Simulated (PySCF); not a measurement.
This PySCF input asks for the NMR shieldings of `F[SiH]1CCCC1`, C4H9FSi; the geometry comes from GFN2-xTB.

```python
import basis_set_exchange as bse
import numpy as np
from pyscf import gto, dft
from pyscf.prop import nmr

atoms = """
F     1.076716    2.523692   -0.265396
Si    0.715319    1.217518    0.624916
C     1.346679   -0.364246   -0.215957
C     0.124364   -1.289560   -0.250167
C    -1.109612   -0.435203   -0.537166
C    -1.116316    0.746243    0.442668
H     1.210889    1.549895    1.949979
H     2.184441   -0.847911    0.281906
H     1.668686   -0.143541   -1.235227
H     0.007241   -1.769875    0.723873
H     0.239662   -2.074834   -0.999600
H    -1.044927   -0.055268   -1.559011
H    -2.023916   -1.025871   -0.455667
H    -1.750123    1.551635    0.075767
H    -1.533516    0.425316    1.397170
"""
names = dict.fromkeys(["F", "Si", "C", "H"], "pcSseg-1")
basis = {el: gto.basis.parse(bse.get_basis(n, elements=[el], fmt="nwchem")) for el, n in names.items()}
mol = gto.M(atom=atoms, basis=basis, charge=0, verbose=0)
mf = dft.RKS(mol, xc="PBE0")
mf.grids.level = 2
mf.grids.alignment = dft.numint.BLKSIZE   # the property module wants whole blocks of grid points
mf.conv_tol = 1e-9
mf.kernel()

calc = nmr.RKS(mf)   # GIAO
C = mf.mo_coeff
Co = C[:, mf.mo_occ > 0]
resp = mf.gen_response(singlet=True, hermi=2)
def vind(x):   # induced exchange potential for any number of trial vectors
    d = np.einsum("pi,xij,qj->xpq", C, 2 * x.reshape(-1, C.shape[1], Co.shape[1]), Co, optimize=True)
    return np.einsum("xpq,pi,qj->xij", resp(d - d.transpose(0, 2, 1)), C, Co, optimize=True).ravel()
mo1, _ = nmr.rhf.solve_mo1(calc, with_cphf=vind)
sigma = calc.kernel(mo1)
for i, s in enumerate(sigma):   # ppm
    print("%2d %-2s %9.2f" % (i, mol.atom_pure_symbol(i), np.trace(s) / 3))
```

**Question.** Give the expected output.

**Answer.** 
```
 0 F     374.26
 1 Si    306.84
 2 C     170.52
 3 C     156.91
 4 C     157.05
 5 C     170.89
 6 H      26.23
 7 H      30.60
 8 H      30.96
 9 H      30.76
10 H      29.59
11 H      30.27
12 H      29.63
13 H      30.63
14 H      31.32
```

These numbers come from an equivalent density-fitted implementation of the same equations, which agrees with the script to about 0.01 ppm for H and up to a few tenths of a ppm for heavy atoms, so last digits may differ.

**Question.** Turn these shieldings into chemical shifts. Shifts are taken against calculated references (same method and geometry level): ¹⁹F (σref 170.95) vs CFCl3; TMS for ²⁹Si (σref 349.16) and ¹³C (σref 186.93) and ¹H (σref 31.72).

**Answer.** Averaging equivalent atoms: F 0: -203.3; Si 1: 42.3; C 3/4: 29.9; C 2/5: 16.2; H 6: 5.49; H 10/11: 1.79; H 9/12: 1.52; H 8/13: 0.92; H 7/14: 0.76 ppm. Unscaled 19F shifts against computed CFCl3 carry errors that often reach 10 to 50 ppm.

Size and cost of the density-fitted run: 154 basis functions, 37 s wall time on 1 thread of an Arm Neoverse N1, shared host; peak memory 0.73 GiB.
